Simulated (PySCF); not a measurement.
Ranking problems on computed properties.

All species are isolated and taken at one optimised geometry, non-relativistic unless stated. Electronic properties by PySCF.

The conformers computed, where there is a choice (atom-mapped SMILES and torsion angles):
- `[CH3:1][SiH:2]([O:3][SiH3:4])[O:5][SiH3:6]`: C1–Si2–O3–Si4 -89°, C1–Si2–O5–Si6 95°
- `[H]/[P:1]=[P:2]\[c:3]1[cH:4][cH:5][cH:6][cH:7][cH:8]1`: P1–P2–C3–C4 34°
- `[CH3:1][NH:2][c:3]1[cH:4][cH:5][c:6]([NH3+:7])[cH:8][cH:9]1`: C1–N2–C3–C4 0°
- `[CH3:1][Si@H:2]([SiH3:3])[O:4][SiH2:5][OH:6]`: C1–Si2–O4–Si5 73°, Si2–O4–Si5–O6 -58°, H–O6–Si5–O4 -69°
- `[CH2:1]=[P@@:2]1([C:3]([F:4])=[C:5]([F:6])[F:7])[CH2:8][C@H:9]1[CH3:10]`: C1–P2–C3–F4 98°
- `[CH3:1][CH2:2][CH2:3][CH2:4][Se:5][Si:6]([Cl:7])([Cl:8])[Cl:9]`: C1–C2–C3–C4 -179°, C2–C3–C4–Se5 57°, C3–C4–Se5–Si6 60°, C4–Se5–Si6–Cl7 -78°
- `[OH:1][Si@H:2]([CH2:3][SiH3:4])[O:5][SiH3:6]`: O1–Si2–C3–Si4 -65°, O1–Si2–O5–Si6 141°, H–O1–Si2–C3 55°
- `[CH3:1][B-:2]([CH3:3])([CH3:4])[N+:5]([CH3:6])([CH3:7])[CH3:8]`: C1–B2–N5–C6 168°

Question: Rank by smallest rotational constant, lowest first (PBE0-D3(BJ)/def2-SVP).
A. `CC#[C][Ge@H]1[CH]=CC(C)=[CH]1`
B. `[H][Ge]([H])([N]=C=S)[N]=C=S`
C. `[H]B([H])C#C`
D. `[CH3][Ge]([CH3])([SiH3])[SiH3]`
E. `C[Si@H]([SiH3])O[SiH2]O`
F. `CNc1ccc([NH3+])cc1`
G. `C[SiH](O[SiH3])O[SiH3]`
H. `[H]/P=P\C1=CC=CC=C1`

Answer: B (0.403 GHz), A (0.576 GHz), H (0.707 GHz), F (0.796 GHz), G (0.884 GHz), E (0.941 GHz), D (1.242 GHz), C (8.560 GHz).

Q: Give the two extremes of that set in cm⁻¹.

A: `[H][Ge]([H])([N]=C=S)[N]=C=S`: 0.0135 cm⁻¹; `[H]B([H])C#C`: 0.2855 cm⁻¹.

Question: Rank by HOMO–LUMO gap, highest first (PBE0/def2-SVPD at PBE0-D3(BJ)/def2-SVP geometries).
A. `C=[P@@]1(C(F)=C(F)F)C[C@H]1C`
B. `CCCC[Se][Si](Cl)(Cl)Cl`
C. `C[Si@H]([SiH3])O[SiH2]O`
D. `O([SiH](C)O[SiH3])[SiH3]`
E. `[CH3][Ge]([CH3])([SiH3])[SiH3]`

Answer: D (8.16 eV), C (7.59 eV), E (7.40 eV), B (6.20 eV), A (5.11 eV).

Q: Give the two extremes of that set in kcal/mol.

A: `C=[P@@]1(C(F)=C(F)F)C[C@H]1C`: 118 kcal/mol; `C[SiH](O[SiH3])O[SiH3]`: 188 kcal/mol.

Question: Rank by HOMO energy, highest first (PBE0/def2-SVPD at PBE0-D3(BJ)/def2-SVP geometries).
A. `FC([P@@]1(C[C@H]1C)=C)=C(F)F`
B. `O[Si@H](C[SiH3])O[SiH3]`
C. `C[B-](C)(C)[N+](C)(C)C`
D. `C[SiH](O[SiH3])O[SiH3]`

Answer: A (-5.62 eV), C (-7.32 eV), D (-8.26 eV), B (-8.37 eV).

Q: By how much do the two ends of that ranking differ?

A: By 2.75 eV, between `C=[P@@]1(C(F)=C(F)F)C[C@H]1C` and `O[Si@H](C[SiH3])O[SiH3]`.

Question: Rank by electronic spatial extent ⟨r²⟩ about the centre of nuclear charge, lowest first (PBE0/def2-SVPD at PBE0-D3(BJ)/def2-SVP geometries).
A. `C=[P@@]1(C(F)=C(F)F)C[C@H]1C`
B. `[CH3][Ge]([CH3])([SiH3])[SiH3]`
C. `C[SiH](O[SiH3])O[SiH3]`
D. `C[Si@H]([SiH3])O[SiH2]O`
E. `CCCC[Se][Si](Cl)(Cl)Cl`
F. `C[B-]([N+](C)(C)C)(C)C`
G. `O[Si@H](C[SiH3])O[SiH3]`

Answer: F (1107 bohr²), B (1211 bohr²), G (1353 bohr²), D (1378 bohr²), C (1392 bohr²), A (1784 bohr²), E (3055 bohr²).

Q: By how much do the two ends of that ranking differ?

A: By 1948 bohr², between `CCCC[Se][Si](Cl)(Cl)Cl` and `C[B-](C)(C)[N+](C)(C)C`.

Question: Rank by vertical ionisation energy, lowest first (ΔSCF PBE0/def2-SVPD at PBE0-D3(BJ)/def2-SVP geometries).
A. `C[SiH](O[SiH3])O[SiH3]`
B. `C=[P@@]1(C(F)=C(F)F)C[C@H]1C`
C. `CCCC[Se][Si](Cl)(Cl)Cl`
D. `C[B-](C)(C)[N+](C)(C)C`

Answer: B (7.36 eV), C (9.01 eV), D (9.15 eV), A (9.96 eV).

Q: Give the two extremes of that set in kJ/mol.

A: `C=[P@@]1(C(F)=C(F)F)C[C@H]1C`: 710 kJ/mol; `C[SiH](O[SiH3])O[SiH3]`: 961 kJ/mol.

Question: Rank by static isotropic polarisability, lowest first (PBE0/def2-SVPD at PBE0-D3(BJ)/def2-SVP geometries).
A. `C[Si@@H](O[SiH2]O)[SiH3]`
B. `O[Si@H](C[SiH3])O[SiH3]`
C. `C[SiH](O[SiH3])O[SiH3]`
D. `C[N+](C)(C)[B-](C)(C)C`

Answer: C (96.0 au), B (97.8 au), D (100.0 au), A (101.6 au).

Wall time of the runs: PBE0-D3(BJ)/def2-SVP geometry optimisation (8 runs, 6 to 20 atoms), 3.3 s to 5 min each; TDDFT PBE0/def2-SVPD (7 runs, 16 to 26 atoms), 63 s to 7.6 min each. They ran on one thread of various AMD EPYC, Arm Neoverse and Intel Xeon processors (where recorded). This isn't a like-for-like benchmark. Some hosts were shared with other jobs, which can slow a run.
